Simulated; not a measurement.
Task: Name a neutral molecule of B, C, O and H with HOMO–LUMO gap (PBE0/def2-TZVPP) between 6.00 and 6.30 eV and HOMO energy (PBE0/def2-TZVPP) between -7.80 and -7.50 eV (PBE0-D4/def2-TZVP geometry).

Result: `BC1BOCO1` (6.26 eV, -7.73 eV); `B/C=C/O` (6.14 eV, -7.60 eV); `BCOC` (6.17 eV, -7.53 eV). Other molecules can fit too; these were computed, each in one conformer that needn't be the lowest.

Wall time of a run on species here: PBE0-D4/def2-TZVP vibrational analysis, 2.5 min. It ran on 2 threads of Arm Neoverse V1. Shared host; development build.
